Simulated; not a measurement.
Results of a calculation; reference values are marked as such.
Spin polarisation of the 5f8 shell in the berkelium ion Bk3+. Start: [Rn] 5f(up 4, down 4); electrons of 5f are moved from spin down to spin up, other shells keep equal spins. Level of theory: scalar-relativistic Kohn-Sham, PBEsol, spin-polarised, spherical densities, finite nucleus; Fermi nuclear charge, rms radius of each element as measured or else 0.836 A^(1/3) + 0.57 fm (a radial shooting solver on a logarithmic mesh with Libxc functionals).

moment (Bohr magnetons),E - E(0) (eV),e(5f up) (eV),e(5f down) (eV),6p down minus up (eV)
0,0.000,-31.846,-31.846,0.000
1,-0.145,-32.127,-31.546,0.392
2,-0.581,-32.389,-31.227,0.784
3,-1.307,-32.633,-30.888,1.178
4,-2.325,-32.858,-30.529,1.575
5,-3.636,-33.064,-30.149,1.975
6,-5.241,-33.251,-29.746,2.379

At moment 6 the spin-polarisation energy is -5.241 eV and the 5f exchange splitting 3.505 eV, that is 0.584 eV per Bohr magneton; E = -I m^2/4 would give I = 0.582 eV.

Cost: 7 timed runs behind this took 0.32 s of wall time each, on one thread (processor not recorded).
